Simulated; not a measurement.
C6H14Se, charge +2, triplet, geometry from GFN2-xTB of the parent state (a state made from the parent by changing its charge; the spin is typed, not shown lowest); HF/6-31G run with an electronic-structure code.

The program was given this input:
Input:
```yaml
crystal:
  periodic: [false, false, false]
  atoms:
    - {symbol: C, position_ang: [2.05950006, 0.96665272, 1.04727159]}
    - {symbol: C, position_ang: [1.44517531, -0.37054547, 0.65574128]}
    - {symbol: C, position_ang: [2.46758403, -1.34118426, 0.10240029]}
    - {symbol: Se, position_ang: [0.04441518, -0.02053221, -0.72361935]}
    - {symbol: C, position_ang: [-1.51012594, 0.36898858, 0.46844313]}
    - {symbol: C, position_ang: [-2.40514996, 1.39707461, -0.19241692]}
    - {symbol: C, position_ang: [-2.22921737, -0.94588539, 0.73780365]}
    - {symbol: H, position_ang: [2.58308967, 1.41798213, 0.20661849]}
    - {symbol: H, position_ang: [2.78445127, 0.79367771, 1.84087247]}
    - {symbol: H, position_ang: [1.31577984, 1.66891908, 1.42087076]}
    - {symbol: H, position_ang: [0.91010986, -0.80484702, 1.50562594]}
    - {symbol: H, position_ang: [2.00978398, -2.28611468, -0.18436482]}
    - {symbol: H, position_ang: [3.21326434, -1.54659297, 0.86811592]}
    - {symbol: H, position_ang: [2.98442504, -0.92516663, -0.76042411]}
    - {symbol: H, position_ang: [-1.07705426, 0.76037927, 1.39345625]}
    - {symbol: H, position_ang: [-1.87239715, 2.32595774, -0.38771140]}
    - {symbol: H, position_ang: [-2.81554331, 1.02380064, -1.12883350]}
    - {symbol: H, position_ang: [-3.23953569, 1.61951293, 0.47011767]}
    - {symbol: H, position_ang: [-1.57378561, -1.68727914, 1.19245994]}
    - {symbol: H, position_ang: [-2.65018171, -1.35768516, -0.17750418]}
    - {symbol: H, position_ang: [-3.04911936, -0.75505345, 1.42830057]}
basis:
  gaussian:
    orbitals: 6-31G
hamiltonian:
  xc: hf
total_charge: 2
magnetization: {spin_polarized: true, initial_magnetization: 2}
```

Q: What does the program print? Leave out banner, timings and long lists.

A: 
```
Functional definition: HF
1460 factors; integrals over basis functions are off by at most 2.2e-4 eV
mean field evaluation 1: about -71665.6335 eV, gradient 3.5e1 eV
mean field evaluation 2: about -71665.8458 eV, gradient 3.5e1 eV
mean field evaluation 4: about -71672.9271 eV, gradient 4.0e0 eV
mean field evaluation 8: about -71673.2114 eV, gradient 3.4e-1 eV
mean field evaluation 16: about -71673.2168 eV, gradient 1.8e-5 eV
mean field evaluation 32: about -71673.2023 eV, gradient 2.0e-1 eV
mean field evaluation 64: about -71673.2106 eV, gradient 1.7e-1 eV
mean field evaluation 96: about -71671.3735 eV, gradient 1.4e1 eV
mean field evaluation 128: about -71671.3484 eV, gradient 2.0e0 eV
mean field evaluation 160: about -71673.2165 eV, gradient 9.1e-2 eV
mean field -71673.21684541 eV, -2633.9421372175 hartree, gradient 8.2e-6 eV, S^2 2.008873; 2 other end points of the search recorded, 0 dependent functions left out
reference -71673.21684541 eV, -2633.9421372175 hartree; 42, 40 occupied and 69, 71 virtual orbitals, 1460 factors
Total energy: -71673.21684541 eV, -2633.9421372175 hartree
```
